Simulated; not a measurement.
Reactions of C₂H₄BrFSi, SMILES `F[Si]1(Br)CC1`.

Computed with an electronic-structure code on PBE0-D4/def2-TZVP structures; ΔE is electronic, products minus reactants. CCSD(T)/CBS adds triple-zeta CCSD(T) − MP2 to the extrapolated MP2 energy (def2 sets, frozen cores). This one scheme is used for every species, atoms too. Functionals use def2-TZVPP. No spin–orbit coupling; open shells (•) take unrestricted orbitals. Spin–orbit coupling would lower the free atoms: a little for C, F, Si; clearly for Br. Bonds to Br, Ge are less sure, by a few kJ/mol each and by 10 to 20 or more in all where they break to atoms, as the def2 sets lack core-valence functions. Scalar relativity is left out up to krypton. Each species was taken in one conformer, which may not be the lowest.

| reaction | CCSD(T)/CBS(def2) (eV) |
| --- | --- |
| `F[Si]1(Br)CC1` + H₂ → `F[SiH]1CC1` + HBr | 0.77 |
| `F[Si]1(Br)CC1` + `[SH][Ge][SH]` → `F[Si]1(S)CC1` + `[SH][Ge][Br]` | 0.03 |
| `F[Si]1(Br)CC1` → Br• + 2 C• + F• + 4 H• + Si• | 35.78 |
| `F[Si]1(Br)CC1` + H₂O → `O[Si]1(Br)CC1` + H–F | 0.35 |
| `F[Si]1(Br)CC1` + H₂S → `F[Si]1(S)CC1` + HBr | ? |
| `F[Si]1(Br)CC1` → `C=C[SiH](F)Br` | ? |
| `F[Si]1(Br)CC1` + H₂ → `Br[SiH]1CC1` + H–F | 1.06 |
| `F[Si]1(Br)CC1` → `F/C(Br)=C\[SiH3]` | 3.21 |
| `F[Si]1(Br)CC1` + HCl → `Cl[Si]1(Br)CC1` + H–F | ? |

Q: Fill in the missing values. (Estimate.)

A: The calculation gave: `F[Si]1(Br)CC1` + H₂S → `F[Si]1(S)CC1` + HBr: +0.34 eV; `F[Si]1(Br)CC1` → `C=C[SiH](F)Br`: -0.63 eV; `F[Si]1(Br)CC1` + HCl → `Cl[Si]1(Br)CC1` + H–F: +0.32 eV.

Largest T1 diagnostic: 0.014, for `[SH][Ge][SH]`.

Wall times of runs on species here (2 to 10 atoms): PBE0-D4/def2-TZVPP single point (16 runs), 0.05 to 6.5 s each on 2 to 4 threads; CCSD(T)/def2-TZVPP single point (16 runs), 0.1 s to 3.3 min each on 2 to 4 threads, plus one NVIDIA H100 GPU for 2 of the runs. They ran on various AMD EPYC, Arm Neoverse and Intel Xeon processors (where recorded). Some hosts and some GPUs were shared with other jobs. The program was a development build.
